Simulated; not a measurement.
Computed with BLYP/cc-pVTZ // PBE0-D3(BJ)/def2-TZVP.

Input:
```yaml
crystal:
  periodic: [false, false, false]
  atoms:
    - { symbol: Si, position_ang: [-0.307552, 0.766085, 0.0] }
    - { symbol: Cl, position_ang: [1.488678, -0.277114, -0.000005] }
    - { symbol: H, position_ang: [-1.181127, -0.488971, 0.000005] }
basis:
  gaussian: { orbitals: cc-pVTZ }
hamiltonian:
  xc: blyp
```

Output:

```
Functional definition: BLYP
608 factors; their error is unknown
mean field evaluation 1: about -20416.2299 eV, gradient 1.6e1 eV
mean field evaluation 2: about -20416.1036 eV, gradient 1.8e1 eV
mean field evaluation 4: about -20417.0490 eV, gradient 1.7e0 eV
mean field evaluation 8: about -20417.0266 eV, gradient 2.1e-2 eV
mean field -20417.02663949 eV, -750.3118898434 hartree, gradient 6.9e-5 eV, S^2 0.000000; 0 other end points of the search recorded, 0 dependent functions left out
reference -20417.02689670 eV, -750.3118992959 hartree; 16, 16 occupied and 66, 66 virtual orbitals, 608 factors
Total energy: -20417.02689670 eV, -750.3118992959 hartree
```
